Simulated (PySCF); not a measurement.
One formula, CH9NOSi2, several structures.

PySCF, wB97X-D/def2-SVPD, density fitting, gas phase; each molecule at its own PBE0-D3(BJ)/def2-SVP geometry, one conformer. Singlet excitations by full TDDFT with frozen cores, triplets by Tamm–Dancoff TDDFT and ionisation energies by ΔSCF, from the lowest of the holes tried. 

Torsions of the conformers computed, which needn't be the lowest (atom-mapped SMILES):
- `[CH3:1][O:2][Si@H:3]([NH2:4])[SiH3:5]`: C1–O2–Si3–N4 -61°, H–N4–Si3–O2 89°, H–N4–Si3–O2 -67°
- `[CH3:1][Si@H:2]([NH2:3])[O:4][SiH3:5]`: C1–Si2–O4–Si5 124°, H–N3–Si2–C1 -42°, H–N3–Si2–C1 162°
- `[CH3:1][O:2][SiH2:3][NH:4][SiH3:5]`: C1–O2–Si3–N4 179°, O2–Si3–N4–Si5 84°
- `[CH3:1][N:2]([SiH3:3])[SiH2:4][OH:5]`: C1–N2–Si4–O5 -93°, H–O5–Si4–N2 67°
- `[CH3:1][NH:2][SiH2:3][O:4][SiH3:5]`: C1–N2–Si3–O4 -80°, N2–Si3–O4–Si5 47°

Reference: `CO[Si@H](N)[SiH3]`, with HOMO energy -9.47 eV, LUMO energy 1.72 eV, lowest singlet excitation 6.63 eV, lowest triplet excitation 6.15 eV, mean polarisability 82.4 au, dipole moment 2.18 D and vertical ionisation energy 9.65 eV.

Changes against it:

| molecule | Δ electronic energy (kcal/mol) | Δ HOMO energy (eV) | Δ LUMO energy (eV) | Δ lowest singlet excitation (eV) | Δ lowest triplet excitation (eV) | Δ mean polarisability (au) | Δ dipole moment (D) | Δ vertical ionisation energy (eV) |
| --- | --- | --- | --- | --- | --- | --- | --- | --- |
| CN([SiH3])[SiH2]O | -11.6 | +0.40 | +0.04 | -0.18 | +0.07 | -5.2 | -0.09 | -0.49 |
| CN[SiH2]O[SiH3] | -22.8 | +0.47 | +0.13 | -0.17 | +0.10 | -6.1 | -0.63 | -0.37 |

Rows whose labels were lost:

```tsv
row	Δ electronic energy (kcal/mol)	Δ HOMO energy (eV)	Δ LUMO energy (eV)	Δ lowest singlet excitation (eV)	Δ lowest triplet excitation (eV)	Δ mean polarisability (au)	Δ dipole moment (D)	Δ vertical ionisation energy (eV)
P	-8.8	-0.21	+0.08	+0.15	+0.34	-4.5	-1.25	+0.25
Q	-42.1	-0.16	+0.15	+0.31	+0.52	-6.5	-0.70	+0.36
```

Which row belongs to which of `C[Si@H](N)O[SiH3]` and `CO[SiH2]N[SiH3]`?

P = `CO[SiH2]N[SiH3]` and Q = `C[Si@H](N)O[SiH3]`. P and Q are told apart most clearly by the electronic energy (-8.8 against -42.1 kcal/mol).

wB97X-D is run here without its empirical dispersion term; that term would change no orbital, density or response property at a fixed geometry.

Run times: 5 timed runs behind this (TDDFT wB97X-D/def2-SVPD; inputs of 14 atoms) took 37 s to 3 min of wall time each (median 1.7 min), on one thread of Arm Neoverse V1 or Arm Neoverse V2. The hosts were shared, so the times are rough.
